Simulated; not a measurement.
`C[CH](C)[Al]([OH])[OH]` + `[OH][AlH2]` → `CC(C)[O][AlH2]` + `[OH][AlH][OH]`  (substitution at a C–Al bond)

Isolated molecules relaxed with PBE0-D4/def2-TZVP; ΔE leaves out vibrations. CCSD(T)/CBS is the MP2 limit (def2-TZVPP, def2-QZVPP) plus CCSD(T) − MP2 in def2-TZVPP, frozen cores. This one scheme is used for every species. Functionals use def2-TZVPP. One conformer a species, not always the lowest.

```
             level  ΔE (kJ/mol)  difference from CCSD(T)/CBS
            PBE-D4         52.3                         -0.7
         r2SCAN-D4         49.1                         -3.9
           PBE0-D4         51.5                         -1.5
            B2PLYP         48.7                         -4.3
            r2SCAN         48.9                         -4.1
     HF/def2-TZVPP         32.4                        -20.6
    MP2/def2-TZVPP         56.9                          3.9
SCS-MP2/def2-TZVPP         50.2                         -2.8
CCSD(T)/def2-TZVPP         50.2                         -2.8
      HF/CBS(def2)         31.9                        -21.1
       CCSD(T)/CBS         53.0                            0
```

Largest T1 diagnostic among the species: 0.012.

In def2-TZVPP, CCSD(T) changes the Hartree–Fock value by +17.8 kJ/mol (the triples alone add +1.2 kJ/mol) and MP2 changes it by +24.5 kJ/mol.

CCSD(T)/CBS has its own doubt, a few kJ/mol and more with outer-core shells, so smaller differences from it don't rank the levels.

Wall-clock times of runs on species here (5 to 15 atoms): PBE-D4/def2-TZVPP single point (4 runs), 0.45 to 16 s each on 2 to 4 threads, plus one NVIDIA H100 GPU for one of the runs; PBE0-D4/def2-TZVP relaxation (4 runs), 2.6 to 75 s each on 2 to 4 threads, plus one NVIDIA H100 GPU for one of the runs. They ran on various AMD EPYC, Arm Neoverse and Intel Xeon processors (where recorded). Some hosts and some GPUs were shared with other jobs. The program was a development build.
